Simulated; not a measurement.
Harmonic frequencies (cm⁻¹) at PBE0-D4/def2-TZVP from the program: 43, 53, 65, 114, 169, 216, 233, 411, 489, 518, 539, 613, 661, 666, 698, 751, 760, 785, 884, 928, 934, 954, 1125, 1222, 1273, 1441, 1442, 1447, 1449, 1930, 2179, 2216, 3035, 3044, 3108, 3126, 3126, 3134, 3581.

Each molecule was computed in one conformer, which needn't be the lowest.

Q: Which molecule is it?
A. `[CH3][AlH][NH]C[SiH3]`
B. `C[SiH](N)[CH2][AlH2]`
C. `BC(B)=C=C`
D. `[CH3][AlH][NH][SiH2]C`

A: D.

Wall-clock times of runs on species here: PBE0-D4/def2-TZVP vibrational analysis (4 runs), 2.4 to 5 min each. They ran on 2 to 4 threads of Arm Neoverse V2 or Intel Xeon 6975P-C. Shared hosts; development build.
